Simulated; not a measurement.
Gas-phase electronic energies from the program, PBE0-D4/def2-TZVP geometries. CCSD(T)/CBS is the MP2 limit (def2-TZVPP, def2-QZVPP) plus CCSD(T) − MP2 in def2-TZVPP, frozen cores. DFT in def2-TZVPP. HSE06 is defined as in plane-wave codes. For Br, Ga outer-core shells are correlated without core-valence functions, which leaves a few kJ/mol of doubt a bond. Scalar relativity is left out up to krypton. Each species was taken in one conformer, which may not be the lowest.

Reaction (redistribution): `[SiH3][O][Ga]([Br])[Br]` + `CC(C)OB(N)F` → `CC(C)[O][Ga]([Br])[O][SiH3]` + `NB(F)Br`

| level | ΔE (kJ/mol) | difference from CCSD(T)/CBS |
| --- | --- | --- |
| ωB97M-V | 116.6 | 7.1 |
| B2PLYP | 114.1 | 4.6 |
| r2SCAN | 112.9 | 3.4 |
| r2SCAN0 | 121.0 | 11.5 |
| HSE06 | 117.7 | 8.2 |
| CCSD/def2-SVP | 119.6 | 10.1 |
| HF/def2-TZVPP | 140.4 | 30.9 |
| MP2/def2-TZVPP | 104.4 | -5.1 |
| HF/def2-QZVPP | 139.7 | 30.2 |
| CCSD/CBS(def2) | 114.4 | 4.9 |
| CCSD(T)/CBS | 109.5 | 0 |

Largest T1 diagnostic among the species: 0.012.

From PBE to PBE0 (25 % exact exchange), in def2-TZVPP and without D4, ΔE moves by +9.8 kJ/mol. Leaving LDA and LC-ωPBE aside and taking each functional with its dispersion term where it has one, the values, not all of them listed here, spread over 25.7 kJ/mol, from revPBE-D4 to BHLYP-D4. The D4 term adds −5.2 kJ/mol with B3LYP and −2.8 kJ/mol with PBE0; it sums over pairs of atoms, weighted by their polarisabilities, and B3LYP, whose exchange is more repulsive, gets the larger term.

B3LYP here is the variant with VWN-RPA as its local correlation; programs differ in this.

CCSD(T)/CBS has its own doubt, a few kJ/mol and more with outer-core shells, so smaller differences from it don't rank the levels.

Wall times of runs on species here (6 to 18 atoms): CCSD(T)/def2-SVP single point (4 runs), 2.2 to 7 s each on 2 to 4 threads, plus one NVIDIA H100 GPU for 3 of the runs; PBE0-D4/def2-TZVP vibrational analysis (3 runs), 65 s to 1.9 min each on 2 threads, plus one NVIDIA H100 GPU for 2 of the runs. The processor was AMD EPYC 7R13 (where recorded). Some hosts and some GPUs were shared, so the times are rough. The program was a development build.
